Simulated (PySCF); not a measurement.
Magnetisability: `[C@@]12(O)[C@@](C)(CC1)C[C@@H]2F`, C7H11FO

Molfile (atoms numbered from 1):
```
C7H11FO
     RDKit          3D

 20 21  0  0  0  0  0  0  0  0999 V2000
   -1.6518   -0.7395    0.8997 C   0  0  0  0  0  0  0  0  0  0  0  0
   -0.5564   -0.2900   -0.0350 C   0  0  1  0  0  0  0  0  0  0  0  0
   -0.9073    0.7660   -1.0999 C   0  0  0  0  0  0  0  0  0  0  0  0
    0.2832    1.6358   -0.6570 C   0  0  0  0  0  0  0  0  0  0  0  0
    0.6572    0.5977    0.4091 C   0  0  1  0  0  0  0  0  0  0  0  0
    0.8628    1.1071    1.6784 O   0  0  0  0  0  0  0  0  0  0  0  0
    1.6247   -0.4950   -0.0979 C   0  0  1  0  0  0  0  0  0  0  0  0
    2.3253   -1.0760    0.9399 F   0  0  0  0  0  0  0  0  0  0  0  0
    0.4357   -1.3530   -0.5490 C   0  0  0  0  0  0  0  0  0  0  0  0
   -2.1105    0.1245    1.3751 H   0  0  0  0  0  0  0  0  0  0  0  0
   -2.4162   -1.2858    0.3495 H   0  0  0  0  0  0  0  0  0  0  0  0
   -1.2523   -1.3873    1.6775 H   0  0  0  0  0  0  0  0  0  0  0  0
   -1.8732    1.2363   -0.9326 H   0  0  0  0  0  0  0  0  0  0  0  0
   -0.8607    0.4088   -2.1267 H   0  0  0  0  0  0  0  0  0  0  0  0
    1.0487    1.8199   -1.4078 H   0  0  0  0  0  0  0  0  0  0  0  0
   -0.0064    2.5775   -0.1990 H   0  0  0  0  0  0  0  0  0  0  0  0
    1.2410    0.4145    2.2347 H   0  0  0  0  0  0  0  0  0  0  0  0
    2.3654   -0.2021   -0.8465 H   0  0  0  0  0  0  0  0  0  0  0  0
    0.3885   -2.2911    0.0006 H   0  0  0  0  0  0  0  0  0  0  0  0
    0.3970   -1.5577   -1.6163 H   0  0  0  0  0  0  0  0  0  0  0  0
  2  1  1  1
  2  3  1  0
  3  4  1  0
  4  5  1  0
  5  6  1  1
  5  7  1  0
  7  8  1  0
  7  9  1  0
  5  2  1  0
  9  2  1  0
  1 10  1  0
  1 11  1  0
  1 12  1  0
  3 13  1  0
  3 14  1  0
  4 15  1  0
  4 16  1  0
  6 17  1  0
  7 18  1  6
  9 19  1  0
  9 20  1  0
M  END
```

Method used: GIAO wB97X-D/pcSseg-1 magnetisability, rotational g tensor and spin-rotation constants, non-relativistic, gas phase in PySCF 2.14.0. Geometry: GFN2-xTB.

(1) How diamagnetic is it, and how anisotropic?

(2) Split it along the inertial axes a, b, c into diamagnetic and paramagnetic parts about the centre of mass, with the quadrupole moment.

(3) And the rotational g tensor?

Answers

(1) Isotropic -1404 × 10⁻³⁰ J/T², or -84.5 × 10⁻⁶ cm³/mol; principal values -1501, -1409, -1301 × 10⁻³⁰ J/T², anisotropy 173 × 10⁻³⁰ J/T² (root of half the summed squared differences of the principal values). The susceptibility is in cgs units.

(2) 
| axis | χ (10⁻⁶ cm³/mol) | diamagnetic (10⁻⁶ cm³/mol) | paramagnetic (10⁻⁶ cm³/mol) | summed x² of all electrons (Å²) | quadrupole Θ (D Å) |
| --- | --- | --- | --- | --- | --- |
| a | -87.3 | -677.7 | 590.4 | 136.6 | -2.28 |
| b | -86.6 | -878.9 | 792.3 | 89.2 | -1.80 |
| c | -79.7 | -957.9 | 878.2 | 70.6 | +4.08 |

Anisotropies 2χaa − χbb − χcc = -8.3 and 2χbb − χaa − χcc = -6.2 × 10⁻⁶ cm³/mol. Θ is traceless in Buckingham's convention.

(3) 
| axis | rotational constant (GHz) | g | nuclear part | electronic part |
| --- | --- | --- | --- | --- |
| a | 2.2250 | -0.0091 | 0.6080 | -0.6171 |
| b | 1.5550 | -0.0071 | 0.5717 | -0.5788 |
| c | 1.4067 | -0.0133 | 0.5671 | -0.5804 |

Asymmetric top; isotopes 12C, 19F, 1H, 16O; no vibrational averaging.

Timing: the PySCF run behind this (20 atoms in its input) took 49 s on one thread of AMD EPYC 9R45, with a peak memory of 1 GiB. The host was shared with other jobs, which can slow a run.
